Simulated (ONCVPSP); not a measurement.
## PBE ONCV dataset for In (Z = 49), scalar-relativistic all-electron reference.

In, optimised norm-conserving Vanderbilt (ONCV), made with ONCVPSP 4.0.1 (PBE, scalar-relativistic). Core [Kr], reference 4d10 5s2 5p1. Waves: 5s: rc 2.35 bohr, ncon 4, nbas 8, qcut 2.6 1/bohr, 2 projectors, debl 0.8 Ha; 5p: rc 2.85 bohr, ncon 3, nbas 7, qcut 3.1 1/bohr, 2 projectors, debl 1.8 Ha; 4d: rc 1.30 bohr, ncon 4, nbas 8, qcut 14.7 1/bohr, 2 projectors, debl 1.9 Ha. Local part: polynomial inside 1.25 bohr (lpopt 3, dvloc0 3 Ha). Core correction: Teter function, fcfact 1.75, rcfact 1.5.

Q: Does the generator finish with these settings?

A: Yes, a potential is produced and its reference levels are reproduced.

Q: Estimate the cutoffs (Ha) at which the residual kinetic energy of the hardest occupied pseudo-wave falls to 1 and 0.1 mHa per electron.

A: 46 Ha and 56 Ha.

Q: What does a ghost test show?

A: No bound ghost flagged; GHOST(+) flagged for s at 14.7 eV, p at 71.6 eV.

Q: Which valence shell sets the plane-wave cutoff?

A: 4d: 46 Ha for 1 mHa per electron, against 13 Ha for 5s.

Its largest configuration-test error is -79 meV (4d9 5s2 5p1). 1 of 4 tests not solved or not reliable.

Run time: the ONCVPSP run behind this took 4.6 s of wall time on one thread (processor not recorded).
